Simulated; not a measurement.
Reaction (substitution at a C–C bond): `CCCCN` + `[SiH3][AsH2]` → `CC[AsH][SiH3]` + `CCN`

Computed with an electronic-structure code on PBE0-D4/def2-TZVP structures; ΔE is electronic, products minus reactants. CCSD(T)/CBS is the MP2 limit (def2-TZVPP, def2-QZVPP) plus CCSD(T) − MP2 in def2-TZVPP, frozen cores. DFT in def2-TZVPP. For As outer-core shells are correlated without core-valence functions, which leaves a few kJ/mol of doubt a bond. Scalar relativity is left out up to krypton. One conformer a species, not always the lowest.

```csv
level,ΔE (kJ/mol)
PBE-D4,-10.0
r2SCAN-D4,-7.9
ωB97M-V,-4.7
PBE,-10.4
PBE0,-7.4
SCS-MP2/def2-QZVPP,-10.8
HF/CBS(def2),-4.3
CCSD/CBS(def2),-6.9
```

Task: What does CCSD(T)/CBS give? (Estimate.)

Result: The calculation gave: -8.3 kJ/mol. The listed levels differ from it by -1.7, 0.4, 3.6, -2.1, 0.9, -2.5, 4.0, 1.4 kJ/mol.

Largest T1 diagnostic among the species: 0.011.

In def2-TZVPP, CCSD(T) changes the Hartree–Fock value by −3.4 kJ/mol (the triples alone add −1.4 kJ/mol) and MP2 changes it by −7.3 kJ/mol.

CCSD(T)/CBS has its own doubt, a few kJ/mol and more with outer-core shells, so smaller differences from it don't rank the levels.

Wall times of runs on species here (7 to 16 atoms): PBE-D4/def2-TZVPP single point (4 runs), 1.1 to 2.8 s each; CCSD(T)/def2-TZVPP single point (4 runs), 14 s to 4.2 min each. They ran on 2 to 4 threads of various Arm Neoverse and Intel Xeon processors (where recorded). Some hosts were shared with other jobs. The program was a development build.
